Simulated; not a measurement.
Effect of the nuclear size on neutral darmstadtium, [Rn] 5f14 6d9 7s1. Calculated with a radial shooting solver on a logarithmic mesh with Libxc functionals: Dirac Kohn-Sham, exchange-only LDA, spin-unpolarised, spherical densities, finite nucleus; open shells are shared between the two j in proportion to 2j + 1; Fermi nuclear charge, rms radius 6.05 fm. The rms radius is varied about that value; shifts are against it.

rms radius (fm)	total energy shift (eV)	density at nucleus (e/bohr^3)	1s1/2 shift (meV)	2s1/2 shift (meV)	6s1/2 shift (meV)	6p1/2 shift (meV)	7s1/2 shift (meV)	6d5/2 shift (meV)	7p1/2 (empty) shift (meV)
5.2594	-541	3.286e+07	-195000	-40500	-195	-26.0	-19.7	3.55	-0.606
5.453	-410	3.183e+07	-147000	-30700	-148	-19.7	-14.9	2.69	-0.460
6.0522	0	2.903e+07	0.000	0.000	0.000	0.000	0.000	0.000	0.000
6.5424	339	2.71e+07	122000	25300	122	16.4	12.3	-2.23	0.384
6.73	470	2.643e+07	169000	35100	169	22.7	17.0	-3.08	0.532

Slopes of the eigenvalues against <r^2> in GHz/fm^2, as finite differences over the two radii next to the reference (eigenvalue slopes, not the field-shift constants of lines): 1s1/2 4990000, 2s1/2 1040000, 6s1/2 4990, 6p1/2 668, 7s1/2 503, 6d5/2 -90.9, 7p1/2 (empty) 15.6.

Timing: 5 timed runs behind this took 0.19 to 0.2 s of wall time each (median 0.19 s), on one thread (processor not recorded).
